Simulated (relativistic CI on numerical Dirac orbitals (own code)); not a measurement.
# Slater and spin-orbit integrals, Po⁶⁺

Computed by Dirac-Coulomb-Breit CI, separate exchange-only KLI orbitals for each configuration, model QED (radiative potential, 1s self-energy scaled to tabulated hydrogen-like ionisation energies), unscaled Slater integrals (own radial code, finite nucleus).

Slater integrals F^k, G^k are unscaled and averaged over j, outside the closed core [Kr] 4d10 4f14 5s2; ζ comes from projecting the Hamiltonian with its Breit term on Σ l·s of the shell.

- 5p⁶5d⁹6s: ζ(5d) = 11321, G^2(5d,6s) = 26110 cm⁻¹; <r>(5d) = 1.124, <r^2>(5d) = 1.435, <r>(6s) = 1.775, <r^2>(6s) = 3.498 (bohr units).
- 5p⁶5d⁹5f: ζ(5d) = 11360, F^2(5d,5f) = 54236, F^4(5d,5f) = 33066, G^1(5d,5f) = 58546, G^3(5d,5f) = 35773, G^5(5d,5f) = 25322, ζ(5f) = 108.04 cm⁻¹; <r>(5d) = 1.122, <r^2>(5d) = 1.431, <r>(5f) = 1.909, <r^2>(5f) = 4.224 (bohr units).
- 5p⁶5d⁹6p: ζ(5d) = 11485, F^2(5d,6p) = 41371, G^1(5d,6p) = 14995, G^3(5d,6p) = 13696, ζ(6p) = 26387 cm⁻¹; <r>(5d) = 1.12, <r^2>(5d) = 1.426, <r>(6p) = 2.07, <r^2>(6p) = 4.769 (bohr units).

In this model ζ of a weakly bound d, f or g electron outside closed shells comes out too small, for d by up to a factor of two or three and at times with the wrong sign; that of an outer p electron is too small as well.

Averages of the first 10 configurations, taken without configuration mixing, which lowers the lowest level and can move excited configurations by several eV; other configurations of the list can lie among them:

| Configuration | Parity | States | Average energy above the lowest level (eV) |
| --- | --- | --- | --- |
| 5p⁶5d¹⁰ | even | 1 | 0.0 |
| 5p⁶5d⁹6s | even | 20 | 25.9 |
| 5p⁶5d⁹5f | odd | 140 | 60.5 |
| 5p⁶5d⁹6p | odd | 60 | 42.2 |
| 5p⁶5d⁹5g | even | 180 | 82.3 |
| 5p⁶5d⁹6d | even | 100 | 61.4 |
| 5p⁶5d⁹7s | even | 20 | 65.2 |
| 5p⁶5d⁹7p | odd | 60 | 71.6 |
| 5p⁶5d⁹6f | odd | 140 | 79.2 |
| 5p⁶5d⁹7d | even | 100 | 80.1 |

Time and hardware: the run behind this needed 1.3 s on one thread of Intel Xeon Platinum 8488C (Sapphire Rapids). The host was shared with other jobs.
